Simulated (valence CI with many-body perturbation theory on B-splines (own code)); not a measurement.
At XXXVI: one-electron terms

Level of theory: valence CI with perturbative core correlation (CI+MBPT): four valence electrons over a frozen Dirac-Fock core [Kr] 4d10, radial functions for each j: 7 s, 7 p, 7 d, 7 f, 4 g, 2 h, with the one-electron correlation potential Σ1 (screened to all orders), the two-electron term Σ2, the three-electron term Σ3, Breit, model QED; selected single and double excitations, second order for the rest, scaled by the run's own slope (own B-spline code, finite nucleus).

No measured spectrum was set against this ion. As an estimate, large intervals hold to a few tenths of a per cent, small ones and those within an open d or f shell to about a per cent. Excitations out of the core, of the other parity, are not computed and may begin above about 213 eV (a cautious bound); beyond it only levels of the ground parity were kept, without lifetimes.

These are the spectroscopic orbitals of the CI (the correlating ones are not listed), shaped by the core and the other valence electrons. h is the expectation value of the core's Dirac-Fock operator, without the valence repulsion; Σ1 is computed up to l = 3 at one energy for each symmetry, that of its lowest orbital but kept below the first core excitation, so for empty shells it is not the orbital's own correlation shift; Breit and QED include the response of the core.

```csv
Orbital,h (hartree),Σ1 (cm⁻¹),Breit (cm⁻¹),QED (cm⁻¹),⟨r⟩ (bohr)
5s1/2,-48.251,-20905,7123,5663,0.6363
6s1/2,-30.52,-7006,3436,2755,1.008
7s1/2,-21.117,-3472,1953,1594,1.458
5p1/2,-45.943,-19493,10709,381,0.6493
6p1/2,-29.334,-7031,5506,200,1.026
7p1/2,-20.415,-3528,3142,117,1.486
5p3/2,-43.486,-15707,5714,760,0.6890
6p3/2,-28.087,-6151,3018,404,1.073
7p3/2,-19.69,-3182,1965,238,1.542
5d3/2,-39.871,-15133,4160,-309,0.7057
6d3/2,-26.175,-6287,2296,-164,1.106
7d3/2,-18.555,-3342,1377,-97.0,1.593
5d5/2,-39.366,-14327,2635,-86.9,0.7160
6d5/2,-25.911,-6010,1441,-44.1,1.118
7d5/2,-18.398,-3207,880,-25.3,1.607
4f5/2,-59.723,-32092,2441,-971,0.3486
5f5/2,-35.157,-14440,1185,-288,0.7207
4f7/2,-59.368,-31168,-296,-703,0.3520
5f7/2,-35.023,-14142,220,-197,0.7242
5g7/2,-31.47,,-158,-93.4,0.7044
5g9/2,-31.441,,-460,-64.8,0.7056
```

Among the shells of the start configuration 4f4, Σ1 is largest in size for 4f5/2, where it is 0.24 % of h.

Lowest root of each symmetry, sizes in configuration state functions:

| J | Parity | Roots | Reference | Variational | Second order | Change by selected CI (cm⁻¹) | Change by second order (cm⁻¹) |
| --- | --- | --- | --- | --- | --- | --- | --- |
| 0 | even | 7 | 30 | 8124 | 34077 | -9257 | -3 |
| 1 | even | 10 | 72 | 20928 | 73373 | -6376 | -1 |
| 2 | even | 22 | 116 | 30856 | 140053 | -7480 | -2 |
| 3 | even | 18 | 126 | 29800 | 174424 | -6704 | -7 |
| 4 | even | 24 | 137 | 29365 | 146580 | -5688 | -8 |
| 5 | even | 18 | 120 | 28428 | 126040 | -5103 | -5 |
| 6 | even | 16 | 100 | 27337 | 83857 | -5223 | -3 |
| 7 | even | 10 | 70 | 24235 | 98829 | -5410 | -1 |
| 8 | even | 9 | 49 | 17804 | 43791 | -5557 | -1 |
| 9 | even | 3 | 26 | 11281 | 49069 | -5484 | -2 |
| 10 | even | 3 | 14 | 7935 | 34210 | -5662 | -1 |
| 0 | odd | 2 | 22 | 5901 | 36441 | -8643 | -7 |
| 1 | odd | 8 | 61 | 19601 | 111841 | -8037 | -7 |
| 2 | odd | 13 | 87 | 28782 | 178590 | -8415 | -8 |
| 3 | odd | 14 | 99 | 31985 | 184875 | -8672 | -12 |
| 4 | odd | 14 | 98 | 31999 | 219581 | -6887 | -11 |
| 5 | odd | 12 | 86 | 31990 | 204890 | -7547 | -8 |
| 6 | odd | 8 | 66 | 26252 | 159897 | -7095 | -8 |
| 7 | odd | 6 | 44 | 21149 | 111592 | -7114 | -6 |
| 8 | odd | 4 | 25 | 14809 | 93280 | -7216 | -7 |
| 9 | odd | 1 | 12 | 7407 | 31148 | -7511 | -8 |

Time and hardware: the calculation behind this took 3.6 min (wall time) on one thread of Intel Xeon at 2.3 GHz. The host was shared, so the time is rough.
